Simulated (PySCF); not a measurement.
Cu, charge +1, triplet (a state made from the parent by changing its charge; the spin is typed, not shown lowest); M062X/6-31G** (PySCF).

The PySCF input:
```python
from pyscf import gto, scf, dft

mol = gto.Mole()
mol.atom = '''
    Cu    0.00000000    0.00000000    0.00000000
'''
mol.basis = '6-31g**'
mol.charge = 1
mol.spin = 2
mol.verbose = 4
mol.build()

mf = dft.UKS(mol)
mf.xc = 'm062x'
mf.kernel()
```

Task: What does PySCF print? Leave out banner, timings and long lists.

Result: 
```
PySCF version 2.14.0

[INPUT] verbose = 4
[INPUT] num. atoms = 1
[INPUT] num. electrons = 28
[INPUT] charge = 1
[INPUT] spin (= nelec alpha-beta = 2S) = 2
[INPUT] symmetry False subgroup None
[INPUT] Mole.unit = angstrom
[INPUT] Symbol           X                Y                Z      unit          X                Y                Z       unit  Magmom
[...]
nuclear repulsion = 0
number of shells = 12
number of NR pGTOs = 97
number of NR cGTOs = 34
basis = 6-31g**
ecp = {}

******** <class 'pyscf.dft.uks.UKS'> ********
method = UKS
initial guess = minao
damping factor = 0
level_shift factor = 0
DIIS = <class 'pyscf.scf.diis.CDIIS'>
diis_start_cycle = 1
diis_space = 8
diis_damp = 0
SCF conv_tol = 1e-09
SCF conv_tol_grad = None
SCF max_cycles = 50
direct_scf = True
direct_scf_tol = 1e-13
number electrons alpha = 15  beta = 13
XC library pyscf.dft.libxc version 7.1.2
    S. Lehtola, C. Steigemann, M. J. T. Oliveira, and M. A. L. Marques,  SoftwareX 7, 1–5 (2018)
XC functionals = m062x
    Y. Zhao and D. G. Truhlar,  Theor. Chem. Acc. 120, 215 (2008)
    Y. Zhao and D. G. Truhlar,  Theor. Chem. Acc. 120, 215 (2008)
radial grids:
    Treutler-Ahlrichs [JCP 102, 346 (1995); DOI:10.1063/1.469408] (M4) radial grids

becke partition: Becke, JCP 88, 2547 (1988); DOI:10.1063/1.454033
pruning grids: <function nwchem_prune>
grids dens level: 3
symmetrized grids: False
atomic radii adjust function: <function treutler_atomic_radii_adjust>
small_rho_cutoff = 0
Set gradient conv threshold to 3.16228e-05
tot grids = 20640
init E= -1639.63201800376

cycle= 1 E= -1639.63845673645  delta_E= -0.00644  |g|= 0.75  |ddm|= 0.935

cycle= 2 E= -1639.69945709402  delta_E= -0.061  |g|= 0.647  |ddm|= 0.913
cycle= 3 E= -1639.78513097441  delta_E= -0.0857  |g|= 0.0149  |ddm|= 0.218
cycle= 4 E= -1639.78554882268  delta_E= -0.000418  |g|= 0.00171  |ddm|= 0.105
cycle= 5 E= -1639.78555030385  delta_E= -1.48e-06  |g|= 0.000354  |ddm|= 0.00226
cycle= 6 E= -1639.78555091391  delta_E= -6.1e-07  |g|= 0.000271  |ddm|= 0.00145
cycle= 7 E= -1639.78555123851  delta_E= -3.25e-07  |g|= 0.000271  |ddm|= 0.000686
cycle= 8 E= -1639.78555102  delta_E= 2.19e-07  |g|= 0.00027  |ddm|= 0.000454
cycle= 9 E= -1639.78554095384  delta_E= 1.01e-05  |g|= 0.000232  |ddm|= 0.0235
cycle= 10 E= -1639.78553455221  delta_E= 6.4e-06  |g|= 0.000241  |ddm|= 0.0198
cycle= 11 E= -1639.78553644056  delta_E= -1.89e-06  |g|= 0.000255  |ddm|= 0.00649
cycle= 12 E= -1639.78552770469  delta_E= 8.74e-06  |g|= 0.00081  |ddm|= 0.0539
[...]
cycle= 22 E= -1639.78552645099  delta_E= 1.15e-08  |g|= 7.95e-05  |ddm|= 0.0012
cycle= 23 E= -1639.78552644374  delta_E= 7.26e-09  |g|= 7.92e-05  |ddm|= 0.000751
cycle= 24 E= -1639.78552644532  delta_E= -1.59e-09  |g|= 7.91e-05  |ddm|= 0.000419
cycle= 25 E= -1639.78552653646  delta_E= -9.11e-08  |g|= 7.91e-05  |ddm|= 0.000651
cycle= 26 E= -1639.78552664555  delta_E= -1.09e-07  |g|= 7.88e-05  |ddm|= 0.00082
cycle= 27 E= -1639.78552715801  delta_E= -5.12e-07  |g|= 7.81e-05  |ddm|= 0.00396
cycle= 28 E= -1639.78552813897  delta_E= -9.81e-07  |g|= 7.79e-05  |ddm|= 0.00717
cycle= 29 E= -1639.78552874316  delta_E= -6.04e-07  |g|= 7.53e-05  |ddm|= 0.00456
cycle= 30 E= -1639.78553421462  delta_E= -5.47e-06  |g|= 0.000562  |ddm|= 0.0521
cycle= 31 E= -1639.78553314917  delta_E= 1.07e-06  |g|= 0.000249  |ddm|= 0.014
cycle= 32 E= -1639.78553404048  delta_E= -8.91e-07  |g|= 0.000194  |ddm|= 0.0119
cycle= 33 E= -1639.78553103985  delta_E= 3e-06  |g|= 0.00066  |ddm|= 0.0314
cycle= 34 E= -1639.78553161357  delta_E= -5.74e-07  |g|= 0.000615  |ddm|= 0.00484
cycle= 35 E= -1639.78553208451  delta_E= -4.71e-07  |g|= 0.000597  |ddm|= 0.00453
cycle= 36 E= -1639.78553312348  delta_E= -1.04e-06  |g|= 0.000378  |ddm|= 0.0109
cycle= 37 E= -1639.78553442678  delta_E= -1.3e-06  |g|= 6.71e-05  |ddm|= 0.017
cycle= 38 E= -1639.78553440141  delta_E= 2.54e-08  |g|= 0.00012  |ddm|= 0.00191
cycle= 39 E= -1639.78553453041  delta_E= -1.29e-07  |g|= 8.9e-05  |ddm|= 0.00212
cycle= 40 E= -1639.78553462294  delta_E= -9.25e-08  |g|= 7.7e-05  |ddm|= 0.00181
cycle= 41 E= -1639.78553451409  delta_E= 1.09e-07  |g|= 7.23e-05  |ddm|= 0.002
cycle= 42 E= -1639.78553460358  delta_E= -8.95e-08  |g|= 6.13e-05  |ddm|= 0.00162
cycle= 43 E= -1639.7855346583  delta_E= -5.47e-08  |g|= 5.66e-05  |ddm|= 0.00115
cycle= 44 E= -1639.78553471837  delta_E= -6.01e-08  |g|= 5e-05  |ddm|= 0.00125
cycle= 45 E= -1639.78553473657  delta_E= -1.82e-08  |g|= 4.96e-05  |ddm|= 0.000462
cycle= 46 E= -1639.78553477339  delta_E= -3.68e-08  |g|= 4.97e-05  |ddm|= 0.000712
cycle= 47 E= -1639.78553477064  delta_E= 2.75e-09  |g|= 4.97e-05  |ddm|= 0.000197
cycle= 48 E= -1639.7855345683  delta_E= 2.02e-07  |g|= 4.74e-05  |ddm|= 0.00281
cycle= 49 E= -1639.78553398747  delta_E= 5.81e-07  |g|= 4.52e-05  |ddm|= 0.00918
cycle= 50 E= -1639.78553397918  delta_E= 8.29e-09  |g|= 4.39e-05  |ddm|= 0.000291
SCF not converged.
SCF energy = -1639.78553397918 after 50 cycles  <S^2> = 2.0003012  2S+1 = 3.0002008
```

Convergence was not reached.
